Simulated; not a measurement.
## Interaction energy ladder

The pair of C2H6O (SMILES CCO, atoms 1–9) and C4H8O (SMILES C1CCOC1, atoms 10–22), both closed shells, in one local arrangement (a lower one may exist), relaxed at PBE0-D4/def2-TZVP:

```csv
atom,x (Å),y (Å),z (Å)
C1,0.6679,-0.4299,-2.4015
C2,-0.3450,0.6600,-2.6967
O3,-1.5345,0.5215,-1.9621
H4,1.5537,-0.3229,-3.0344
H5,0.2307,-1.4148,-2.5817
H6,0.9953,-0.3893,-1.3586
H7,-0.6288,0.6219,-3.7524
H8,0.1117,1.6473,-2.5280
H9,-1.3363,0.6745,-1.0243
C10,0.7824,0.1417,2.3407
C11,0.2442,-1.1630,1.7653
C12,-1.1034,-0.7222,1.2258
O13,-0.9237,0.6246,0.7886
C14,0.2833,1.1599,1.3280
H15,1.8677,0.1566,2.4473
H16,0.3417,0.3325,3.3229
H17,0.1613,-1.9615,2.5035
H18,0.8836,-1.5151,0.9511
H19,-1.4532,-1.3127,0.3764
H20,-1.8721,-0.7461,2.0079
H21,0.0675,2.1367,1.7674
H22,1.0060,1.3005,0.5148
```

Basis: def2-TZVPPD, with def2-QZVPPD for the basis limit; cores frozen in the correlated methods. B3LYP uses VWN-RPA correlation. Extrapolation: Hartree–Fock as exp(−7.88 √X), correlation as X^−2.97. Interaction energies count from these two fragments, frozen as in the pair, with the counterpoise correction; negative means bound.

(1) What is the interaction energy by CCSD(T) at an estimated basis limit (MP2 extrapolated from triple and quadruple zeta, plus CCSD(T) − MP2 in triple zeta)? (Judge from chemistry; the value comes from the calculation.)

(2) Which atoms make the shortest contact between the fragments?

T1 diagnostic: at most 0.011.

## Answers

(1) By the calculation: -7.09 kcal/mol. Hartree–Fock alone gives -2.53 kcal/mol at the basis limit. It counts from the two fragments frozen as in the pair.

The same quantity by other methods in triple zeta, and each one's difference from that estimate:
```tsv
method	E_int (kcal/mol)	difference
PBE-D4	-7.19	-0.09
revPBE-D4	-6.45	0.65
BLYP-D4	-6.87	0.22
r2SCAN-D4	-7.04	0.05
B97M-V	-6.82	0.27
PBE0-D4	-7.14	-0.05
B3LYP-D4	-7.17	-0.08
HSE06-D4	-7.06	0.03
wB97X-V	-7.00	0.09
wB97M-V	-6.97	0.12
B2PLYP	-5.15	1.94
HF	-2.52	4.58
MP2	-6.71	0.38
CCSD	-5.88	1.22
CCSD(T)	-6.58	0.51
```
Differences are method less estimate.

(2) H9 and O13, 1.86 Å apart.

Basis-set superposition shift (counterpoise-corrected less uncorrected): CCSD(T) 1.17; MP2 1.16; HF 0.08; PBE0-D4 0.10; wB97M-V 0.10 kcal/mol.

For scale, one of the runs: CCSD(T)/def2-TZVPPD, 540 basis functions, launched by `dft run in.yaml --threads 4 --pin off --events-out ev --progress --plain --max-ram 66560MiB --backend cuda --devices 0, --max-vram 37GiB`. Hardware: 4 CPU threads of an AMD EPYC 7R13 and a share of one NVIDIA H100, shared host. Wall time 76 s; peak host memory 3.4 GiB.
